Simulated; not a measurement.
Someone proposes this structure and relaxes it. [Si3]+, start arrangement: zigzag chain.

```xyz
3

Si    -0.3730     0.0000    -1.9472
Si     0.7460     0.0000     0.0000
Si    -0.3730     0.0000     1.9472
```
Charge +1, spin multiplicity 2.

Task: What does the optimisation end at, by PBE0-D3(BJ)/def2-TZVP, unrestricted?

Result: After 10 energy evaluations the energy has fallen by 16.1 kcal/mol and the atoms rearrange to a network that is planar, 3 bonds (3 Si with 2 neighbours). Against the start: Newly counted as bonds: Si1–Si3 (3.89 → 2.42 Å). The end point (C2v): minimum.

Final geometry:
```xyz
3

Si    -0.6295     0.0000    -1.2105
Si     1.2590     0.0000     0.0000
Si    -0.6295     0.0000     1.2105
```

<S²> is 1.37 against 0.75 for a pure state, so the energy is that of a mixture of spin states. The multiplicity was held at 2; other spin states were not compared, and one may lie lower. Bonds are judged by distance (1.2 times the sum of covalent radii, 1.32 for bridging hydrogen, 1.5 where pieces are held stiffly; atoms across a flat four-ring of two O, N, S or halogen bridges, and doubly bridged s-block atoms, are not joined).
